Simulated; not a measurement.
Computed with an electronic-structure code on PBE0-D4/def2-TZVP structures; ΔE is electronic, products minus reactants. CCSD(T)/CBS is the MP2 limit (def2-TZVPP, def2-QZVPP) plus CCSD(T) − MP2 in def2-TZVPP, frozen cores. Functionals use def2-TZVPP. B3LYP here is the variant with VWN-RPA as its local correlation; programs differ in this. For Br outer-core shells are correlated without core-valence functions, which leaves a few kJ/mol of doubt a bond. Scalar relativity is left out up to krypton. Each species was taken in one conformer, which may not be the lowest.

Reaction (redistribution): `[ZnH][Br]` + `[OH][AlH][CH2]F` → `[F][Zn][Br]` + `[CH3][AlH][OH]`

`[ZnH][Br]`:

```xyz
3

Zn    0.113    0.040    0.207
Br   -0.944   -0.335   -1.734
H     0.832    0.295    1.527
```

`[OH][AlH][CH2]F`:

Z-matrix (Å, degrees):
```
C
Al 1 1.975
F 1 1.401 2 110.2
H 1 1.097 2 112.4 3 -120.2
H 1 1.097 2 112.4 3 120.2
O 2 1.696 1 114.3 3 179.8
H 2 1.582 1 124.2 3 -0.1
H 6 0.955 2 124.3 1 180.0
```

`[F][Zn][Br]`:

Cartesian coordinates in Å:
```
F 0.150 -1.132 -1.517
Zn 0.012 -0.093 -0.125
Br -0.163 1.225 1.641
```

`[CH3][AlH][OH]`:

Cartesian coordinates in Å:
```
C 0.082 -1.133 0.561
Al 0.092 0.720 -0.015
O -0.525 1.067 -1.561
H 1.101 -1.496 0.731
H -0.390 -1.787 -0.176
H -0.450 -1.250 1.511
H 0.640 1.925 0.864
H -0.550 1.954 -1.916
```

| level | ΔE (kJ/mol) | difference from CCSD(T)/CBS |
| --- | --- | --- |
| B97M-V | -168.9 | 18.6 |
| r2SCAN0-D4 | -173.8 | 13.7 |
| BHLYP-D4 | -170.1 | 17.4 |
| CAM-B3LYP-D4 | -166.6 | 20.9 |
| BLYP | -162.5 | 25.0 |
| r2SCAN | -172.2 | 15.3 |
| B3LYP | -165.4 | 22.1 |
| r2SCAN0 | -173.8 | 13.7 |
| CAM-B3LYP | -166.8 | 20.7 |
| CCSD(T)/def2-TZVPP | -175.2 | 12.3 |
| CCSD(T)/CBS | -187.5 | 0 |

Largest T1 diagnostic among the species: 0.014.

From BLYP to BHLYP (50 % exact exchange), in def2-TZVPP and without D4, ΔE moves by −7.9 kJ/mol. Leaving LDA and LC-ωPBE aside and taking each functional with its dispersion term where it has one, the values, not all of them listed here, spread over 16.4 kJ/mol, from PBE-QIDH to BLYP-D4. LDA lies +6.8 kJ/mol from PBE without D4.

Wall times of runs on species here (3 to 8 atoms): BLYP-D4/def2-TZVPP single point (4 runs), 1.1 to 2.6 s each on 2 to 4 threads; PBE0-D4/def2-TZVPP single point (4 runs), 1.3 to 3.4 s each on 2 to 4 threads; LC-wPBE/def2-TZVPP single point (4 runs), 1.2 to 4.1 s each on 2 to 4 threads; B97M-V/def2-TZVPP single point (4 runs), 3.6 to 10 s each on 2 to 4 threads; MP2/def2-QZVPP single point (2 runs), 16 to 18 s each on 2 threads; PBE0-D4/def2-TZVP vibrational analysis (3 runs), 23 to 99 s each on 2 to 4 threads. The processor was Arm Neoverse V1 (where recorded). Some hosts were shared with other jobs. The program was a development build.
